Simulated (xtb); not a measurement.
Input for xtb:
```
$ xtb mol.xyz --gfn 0 --uhf 1 --gbsa methanol --json

# file mol.xyz
5

Cl     2.35678761    -0.31883422     0.01950333
C      0.77529472    -0.67694562     0.18027512
C     -0.39193325    -0.13280407     0.05323237
Cl    -0.62979944     1.56052421    -0.45358792
Cl    -1.86229222    -0.95589598     0.35167018
```

Problem. Estimate the partial charges in atom order that GFN0-xTB with GBSA(methanol) run with xtb returns for this input.

Solution. Cl1 -0.11, C2 0.06, C3 0.25, Cl4 -0.10, Cl5 -0.10

Problem. What total energy does GFN0-xTB with GBSA(methanol) give?

Solution. -16.9729 Eh
